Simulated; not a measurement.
Ionisation ladder of radium, from Ra LVII to Ra LX. Each ion is in the ground configuration listed by NIST, and IE = E(next ion) - E(this ion). Method: Dirac Kohn-Sham, BLYP, spin-unpolarised, spherical densities, point nucleus; open shells are shared between the two j in proportion to 2j + 1; computed with a radial shooting solver on a logarithmic mesh with Libxc functionals.

Ra LVII: configuration [Ar] 3d10 4s2 4p2; E (hartree) -22544.2339; IE, Delta-SCF (eV) 3531.3; -e(HOMO) (eV) 3410.9; HOMO 4p3/2; <r> HOMO (bohr) 0.324; IE, NIST (eV) 3682; kind theory; error (eV) -150.7
Ra LVIII: configuration [Ar] 3d10 4s2 4p1; E (hartree) -22414.4625; IE, Delta-SCF (eV) 3603.7; -e(HOMO) (eV) 3482.4; HOMO 4p3/2; <r> HOMO (bohr) 0.323; IE, NIST (eV) 3762; kind theory; error (eV) -158.3
Ra LIX: configuration [Ar] 3d10 4s2; E (hartree) -22282.0293; IE, Delta-SCF (eV) 3982.0; -e(HOMO) (eV) 3944.8; HOMO 4s1/2; <r> HOMO (bohr) 0.304; IE, NIST (eV) 3959; kind theory; error (eV) +23.0
Ra LX: configuration [Ar] 3d10 4s1; E (hartree) -22135.6944; IE, Delta-SCF (eV) 4056.4; -e(HOMO) (eV) 4019.1; HOMO 4s1/2; <r> HOMO (bohr) 0.303; IE, NIST (eV) 4040; kind semi-emp.; error (eV) +16.4

Reference values: NIST Atomic Spectra Database (exp. = measured, semi-emp. = semi-empirical, theory = theoretical value adopted there). The ionisation energy per charge of the ion left behind rises most, in proportion, at Ra LIX ([Ar] 3d10 4s2), from 62.133 to 67.491 eV. Spin polarisation and multiplet splitting are left out, so open shells lie too high by an amount that depends on their filling. Sharing an open shell by 2j + 1 raises it above the true ground level by a part of the spin-orbit splitting, which enters the differences from NIST.

Beside tabulated values, note that spin-unpolarised runs miss the spin-polarisation part of the exchange energy of open shells.

Cost: 5 timed runs behind this needed 0.06 to 2.4 s of wall time each (median 0.06 s), on one thread (processor not recorded).
